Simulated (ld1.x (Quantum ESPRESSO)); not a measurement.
## Es (Z = 99): PAW pseudisation with LDA (PZ), fully relativistic reference atom.

| Quantity | Value |
| --- | --- |
| Element | einsteinium (Es) |
| Generator | ld1.x (Quantum ESPRESSO) 7.5 |
| Type | PAW |
| Functional | LDA (PZ) |
| Relativity | fully relativistic |
| Frozen core | [Xe] 4f14 |
| Valence charge | 31 |
| Reference configuration | 5d10 5f11 6s2 6p6 6d0 7s1.75 7p0.25 |
| Partial waves | 6s (bound): rcut 1.65, rcutus 1.90 bohr; 7s (bound): rcut 1.65, rcutus 1.90 bohr; 6p (bound): rcut 2.15, rcutus 2.60 bohr; 7p (bound): rcut 2.15, rcutus 2.60 bohr; 5d (bound): rcut 1.00, rcutus 1.10 bohr; 6d (bound, empty): rcut 1.00, rcutus 1.10 bohr; 5f (bound): rcut 1.35, rcutus 1.50 bohr; 5f channel at 1.9 Ry: rcut 1.35, rcutus 1.50 bohr |
| Local potential | all-electron potential smoothed inside 1.20 bohr (lloc = -1) |
| Core correction | Bessel-smoothed model core inside 0.65 bohr |
| Augmentation charge | BESSEL, radius 0.90 bohr |

Open shells are filled in proportion to 2j + 1 (rel_dist='average').

All-electron outer shells of the reference configuration (LDA (PZ), scalar-relativistic, ld1.x):

| shell | level (eV) | outermost node (bohr) | outermost maximum (bohr) |
| --- | --- | --- | --- |
| 5s | -420.40 | 0.33 | 0.55 |
| 5p | -272.58 | 0.36 | 0.62 |
| 5d | -131.99 | 0.38 | 0.69 |
| 6s | -58.95 | 0.67 | 1.15 |
| 6p | -25.25 | 0.77 | 1.43 |
| 5f | -5.19 | 0.38 | 0.84 |
| 7s | -4.54 | 1.53 | 3.17 |
| 7p | -1.17 | 2.02 | 4.98 |
| 6d | -1.16 | 0.93 | 2.38 |

What the tests gave:

```json
{"Configuration tests": "test run stopped at test 4 of 7 (negative rho)"}
```

The ghost test of this file was not conclusive.

Generation and tests took about 4 s on one core of a shared server CPU.
